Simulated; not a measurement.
Values are calculated unless marked as measured or tabulated.
Effect of the nuclear size on neutral fermium, [Rn] 5f12 7s2. Code: a radial shooting solver on a logarithmic mesh with Libxc functionals. Model: Dirac Kohn-Sham, relativistic LDA (MacDonald-Vosko exchange, VWN5 correlation), spin-unpolarised, spherical densities, finite nucleus; open shells are shared between the two j in proportion to 2j + 1; Fermi nuclear charge, rms radius 5.89 fm. The rms radius is varied about that value; shifts are against it.

rms radius (fm)  total energy shift (eV)  density at nucleus (e/bohr^3)  1s1/2 shift (meV)  2s1/2 shift (meV)  5p1/2 shift (meV)  6s1/2 shift (meV)  6p1/2 shift (meV)  7s1/2 shift (meV)  7p1/2 (empty) shift (meV)
4.92                                -240                      1.351e+07             -89900             -16500              -25.5              -56.2             -0.262              -2.42                       1.60
5.5556                             -83.5                      1.242e+07             -31300              -5750              -8.90              -19.5             -0.096             -0.842                      0.558
5.8852                                 0                      1.194e+07              0.000              0.000              0.000              0.000              0.000              0.000                      0.000
6.3501                               120                      1.133e+07              45000               8280               12.9               28.1              0.148               1.21                     -0.803
6.7798                               234                      1.082e+07              87600              16100               25.1               54.7              0.298               2.36                      -1.56

Slopes of the eigenvalues against <r^2> in GHz/fm^2, as finite differences over the two radii next to the reference (eigenvalue slopes, not the field-shift constants of lines): 1s1/2 1950000, 2s1/2 359000, 5p1/2 557, 6s1/2 1220, 6p1/2 6.24, 7s1/2 52.5, 7p1/2 (empty) -34.8.

Cost: 5 timed runs behind this took 0.21 s of wall time each, on one thread of Arm Neoverse V2. The hosts were shared with other jobs.
